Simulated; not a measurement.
One start relaxed at several levels (unnamed code in def2-TZVPD; correlated levels with the program's default frozen cores; r2SCANh unrestricted, CAM-B3LYP unrestricted, MP2 restricted, CCSD(T) restricted): [FS]−, multiplicity 1.

```xyz
2

F      0.0416    -0.0445    -0.8663
S     -0.0416     0.0445     0.8663
```
Charge -1, spin multiplicity 1.

MP2 started from a stationary point reached with r2SCANh/def2-TZVPD; CCSD(T) started from a stationary point reached with r2SCANh/def2-TZVPD. Bonds are judged by distance (1.2 times the sum of covalent radii, 1.32 for bridging hydrogen, 1.5 where pieces are held stiffly; atoms across a flat four-ring of two O, N, S or halogen bridges, and doubly bridged s-block atoms, are not joined).

```csv
level,first stationary point,lowering from it (kcal/mol),final structure,point group,F–S bonds (Å),lowest mode (cm⁻¹),"rough cost (core-s, shared machine)"
r2SCANh,minimum,0.0,same bonds,C∞v,1.712,658,30
CAM-B3LYP,minimum,0.0,same bonds,C∞v,1.717,653,30
MP2,minimum,0.0,same bonds,C∞v,1.722,654,20 (from a pre-relaxed start)
CCSD(T),minimum,0.0,same bonds,C∞v,[?],[?],300 (from a pre-relaxed start)
```

Question: Estimate the withheld CCSD(T) entries.

Answer: 
- CCSD(T), F–S bonds (Å): 1.732
- CCSD(T), lowest mode (cm⁻¹): 630

No other multiplicity that converged ends lower.
r2SCANh, CAM-B3LYP: At the end point <S²> = 0.00.
